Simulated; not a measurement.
All-electron atom: Cl4+ in [Ne] 3s2 3p1 (the NIST ground configuration).

Method: scalar-relativistic Kohn-Sham, MS2 meta-GGA, spin-polarised, spherical densities, finite nucleus; open shells are filled with parallel spins first; meta-GGA in the generalised Kohn-Sham scheme; Fermi nuclear charge, rms radius 3.3654 fm; computed with a radial shooting solver on a logarithmic mesh with Libxc functionals.

Energy parts (hartree):
total: -456.84412
kinetic: 459.03232
electron-nucleus: -1059.33985
Hartree: 169.97182
exchange-correlation: -26.50841

Orbitals (lengths in bohr, moments of r in powers of bohr; <r^-3> diverges for s and p1/2):
| orbital | occ. | eigenvalue (hartree) | <r^-3> |
|---|---|---|---|
| 1s up | 1 | -103.9071 | - |
| 1s down | 1 | -103.8973 | - |
| 2s up | 1 | -11.80938 | - |
| 2s down | 1 | -11.80471 | - |
| 2p up | 3 | -9.45861 | 103.0 |
| 2p down | 3 | -9.44594 | 102.9 |
| 3s up | 1 | -2.77588 | - |
| 3s down | 1 | -2.68358 | - |
| 3p up | 1 | -2.21745 | 12.08 |
| 3p down | 0 | -2.13838 | 11.94 |
| 3d up | 0 | -1.43666 | 0.9121 |
| 3d down | 0 | -1.38797 | 0.8831 |
| 4s up | 0 | -1.04638 | - |

The highest occupied level is 3p up at -60.340 eV. Spin moment in Bohr magnetons: 1.

The calculation behind this took 0.12 s on one thread (processor not recorded).
